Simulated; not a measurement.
Fr23+, 64 electrons, occupied as [Kr] 4d10 4f14 5s2 5p2.

Method: scalar-relativistic Kohn-Sham, exchange-only LDA, spin-polarised, spherical densities, point nucleus; open shells are filled with parallel spins first (spin-orbit coupling, left out, can overturn this in heavy ions); computed with a radial shooting solver on a logarithmic mesh with Libxc functionals.

Energy parts (eV):
| part | energy |
|---|---|
| total | -653883.75 |
| kinetic | 754238.39 |
| electron-nucleus | -1607478.50 |
| Hartree | 209861.70 |
| exchange | -10505.34 |

Orbitals (lengths in bohr, moments of r in powers of bohr):
orbital,occ.,eigenvalue (eV),<r^2>,<1/r>
1s up,1,-101920.6,0.0003054,111.5
1s down,1,-101920.0,0.0003054,111.5
2s up,1,-19111.54,0.004597,26.24
2s down,1,-19111.19,0.004597,26.24
2p up,3,-16243.41,0.004005,22.50
2p down,3,-16242.94,0.004005,22.50
3s up,1,-5130.166,0.02944,9.712
3s down,1,-5129.777,0.02944,9.712
3p up,3,-4321.906,0.03098,8.646
3p down,3,-4321.482,0.03098,8.646
3d up,5,-3562.456,0.02567,8.075
3d down,5,-3562.048,0.02567,8.075
4s up,1,-1648.632,0.1370,4.236
4s down,1,-1647.934,0.1369,4.236
4p up,3,-1382.335,0.1574,3.777
4p down,3,-1381.536,0.1572,3.779
4d up,5,-1095.020,0.1715,3.423
4d down,5,-1094.080,0.1710,3.426
4f up,7,-783.1580,0.1725,3.091
4f down,7,-782.0969,0.1716,3.097
5s up,1,-721.6462,0.5372,2.016
5s down,1,-716.9419,0.5350,2.024
5p up,2,-629.9147,0.6332,1.819
5p down,0,-624.7813,0.6317,1.824
5d up,0,-523.6667,0.7586,1.630
5d down,0,-518.3966,0.7590,1.631
6s up,0,-408.8725,1.539,1.189
6s down,0,-405.4177,1.553,1.180

The highest occupied level is 5p up at -629.91 eV. The density falls to 0.001 e/bohr^3 at r = 1.59 bohr.

Time and hardware: the run behind this needed 0.3 s of wall time on one thread (processor not recorded).
